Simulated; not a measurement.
Values are calculated unless marked as measured or tabulated.
All-electron atom: W9+ in [Kr] 4d10 4f14 5s2 5p3 (the NIST ground configuration).

Level of theory: scalar-relativistic Kohn-Sham, SCAN, spin-polarised, spherical densities, finite nucleus; open shells are filled with parallel spins first (spin-orbit coupling, left out, can overturn this in heavy ions); meta-GGA in the generalised Kohn-Sham scheme; Fermi nuclear charge, rms radius 5.3658 fm (a radial shooting solver on a logarithmic mesh with Libxc functionals).

Energy parts (hartree):
total: -16119.2237
kinetic: 17758.0931
electron-nucleus: -39510.9007
Hartree: 5952.9235
exchange-correlation: -319.3396

Orbitals (lengths in bohr, moments of r in powers of bohr; r(max) is where P^2 peaks):
orbital,occ.,eigenvalue (hartree),r(max),<r>
1s up,1,-2561.655,0.01146,0.01835
1s down,1,-2561.641,0.01146,0.01835
2s up,1,-447.4731,0.06561,0.07753
2s down,1,-447.4650,0.06561,0.07753
2p up,3,-391.9025,0.05388,0.06943
2p down,3,-391.8893,0.05389,0.06943
3s up,1,-107.4668,0.1850,0.2008
3s down,1,-107.4598,0.1850,0.2008
3p up,3,-90.90472,0.1832,0.2012
3p down,3,-90.89487,0.1832,0.2012
3d up,5,-71.82789,0.1495,0.1824
3d down,5,-71.81536,0.1495,0.1824
4s up,1,-26.48265,0.4208,0.4492
4s down,1,-26.46915,0.4211,0.4495
4p up,3,-21.02351,0.4410,0.4773
4p down,3,-21.01217,0.4414,0.4774
4d up,5,-14.07899,0.4522,0.5105
4d down,5,-14.05956,0.4525,0.5096
4f up,7,-6.38666,0.4283,0.5874
4f down,7,-6.34078,0.4277,0.5811
5s up,1,-7.93898,0.9457,1.017
5s down,1,-7.74398,0.9372,1.010
5p up,3,-6.44743,1.049,1.129

The highest occupied level is 4f down at -172.54 eV. Spin moment in Bohr magnetons: 3.

Empty levels of this run are not shown, since the potential may be unsettled where no density lies.

The run behind this took 0.32 s of wall time on one thread (processor not recorded).
